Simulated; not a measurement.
Someone proposes this structure and relaxes it. Ga(Me)3, multiplicity 3.

```xyz
13

Ga    -0.0188     0.0061    -0.0172
C     -1.4271    -1.4608    -0.1536
H     -1.1084    -2.2114    -0.9240
H     -2.4140    -1.0498    -0.4535
H     -1.5961    -1.9873     0.7682
C     -0.1520     1.7439    -1.0463
H      0.6501     1.7802    -1.8041
H     -0.1102     2.6339    -0.4416
H     -1.1383     1.7925    -1.6091
C      1.5659    -0.2649     1.2646
H      2.0307     0.6796     1.5925
H      2.4037    -0.8005     0.7127
H      1.3148    -0.8616     2.1114
```
Charge 0, spin multiplicity 3.

The numbers are results of PBE0/def2-TZVP, unrestricted, not measurements.

After 45 energy evaluations the energy has fallen by 43.6 kcal/mol and it ends as a unit of C2H6Ga + CH3 held by a long Ga1···C10 bond of 2.61 Å, SMILES [CH3].[CH3][Ga][CH3]. Against the intended bonding: No longer counted as bonds: Ga1–C10 (2.06 → 2.61 Å). The end point (C1): minimum.

Final geometry:
```xyz
13

Ga     0.0255    -0.2257    -1.0540
C     -1.2573    -1.4812    -0.1480
H     -0.8074    -2.4550     0.0491
H     -2.1048    -1.6331    -0.8233
H     -1.6302    -1.0573     0.7883
C     -0.1563     1.7635    -0.8254
H      0.7725     2.2900    -1.0471
H     -0.4868     2.0181     0.1851
H     -0.9160     2.1057    -1.5353
C      1.5878    -0.3253     1.0390
H      2.2366     0.4761     0.7126
H      1.8792    -1.3497     0.8480
H      0.8574    -0.1261     1.8112
```

At this level the state lies 72.6 kcal/mol above the end found at multiplicity 1. At the end point <S²> = 2.01. Which piece holds the spin is not read from the run. Bonds are judged by distance (1.2 times the sum of covalent radii, 1.32 for bridging hydrogen, 1.5 where pieces are held stiffly; atoms across a flat four-ring of two O, N, S or halogen bridges, and doubly bridged s-block atoms, are not joined).
